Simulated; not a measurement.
Results of a calculation; reference values are marked as such.
The mean radii <r> (bohr) of the occupied orbitals of an atom or ion are listed with their occupations. Level of theory: Dirac Kohn-Sham, PBE, spin-unpolarised, spherical densities, point nucleus (a radial shooting solver on a logarithmic mesh with Libxc functionals).

orbital     occ.      <r>
1s1/2          2  0.01386
2s1/2          2  0.05744
2p1/2          2  0.04659
2p3/2          4  0.05669
3s1/2          2   0.1489
3p1/2          2   0.1400
3p3/2          4   0.1577
3d3/2          4   0.1361
3d5/2          6   0.1413
4s1/2          2   0.3112
4p1/2          2   0.3078
4p3/2          4   0.3373
4d3/2          4   0.3275
4d5/2          6   0.3357
4f5/2    1.71429   0.3092
4f7/2    2.28571   0.3128

Name the element and its charge. Open shells, if any, are shared by 2j + 1.

Answer. Z = 91, protactinium, charge +41: Pa41+ in [Kr] 4d10 4f4. The 1s radius gives Z: for a bare nucleus <r> = (2 gamma + 1)/(2Z) with gamma = sqrt(1 - (Z/c)^2), 0.01371 bohr for Z = 91, and screening makes it slightly larger (0.01386 here). The occupations add up to 50, and the charge is Z minus that.

Cost: the run behind this took 0.14 s on one thread (processor not recorded).
